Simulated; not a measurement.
Task: Spin polarisation of the 3d3 shell in the vanadium ion V2+. Start: [Ar] 3d(up 1.5, down 1.5); electrons of 3d are moved from spin down to spin up, other shells keep equal spins. Calculated with a radial shooting solver on a logarithmic mesh with Libxc functionals: scalar-relativistic Kohn-Sham, PBE, spin-polarised, spherical densities, point nucleus. Estimate the energy gained and the exchange splitting at a moment of 3 Bohr magnetons.

Result: At moment 3 the spin-polarisation energy is -2.054 eV and the 3d exchange splitting 2.774 eV, that is 0.925 eV per Bohr magneton; E = -I m^2/4 would give I = 0.913 eV.

Timing: two timed runs behind this took 0.08 s of wall time each, on one thread (processor not recorded).
